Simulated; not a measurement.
All-electron atom: Ra in [Rn] 7s2. All-electron calculation, non-relativistic Kohn-Sham, exchange-only B88, spin-polarised, spherical densities, point nucleus; relativity is left out, which matters for an element this heavy. Program: a radial shooting solver on a logarithmic mesh with Libxc functionals.

Radial electron density D(r) = 4 pi r^2 rho(r):

r (bohr)  D(r) (e/bohr)
0.001785          14.37
0.002478          24.51
0.00344           39.90
0.004776          60.87
0.00663           85.03
0.009203          105.7
0.01278           114.0
0.01774           108.7
0.02462           106.7
0.03418           129.4
0.04744           159.6
0.06586           152.9
0.09143           137.2
0.1269            155.0
0.1762            128.7
0.2446            98.20
0.3395            111.8
0.4713            63.91
0.6543            33.70
0.9083            27.25
1.261             11.91
1.75              6.787
2.43              3.571
3.373             1.088
4.682            0.5554
6.5              0.2874
9.023           0.06378
12.53          0.004982
17.39         0.0001064

D(r) has 4 maxima, at r = 0.0129, 0.0531, 0.133, 0.324 bohr, and minima at 0.0220, 0.0885, 0.237 bohr, inside which lie 1.91, 11.43, 30.80 electrons.

Run time: the calculation behind this needed 0.44 s on one thread (processor not recorded).
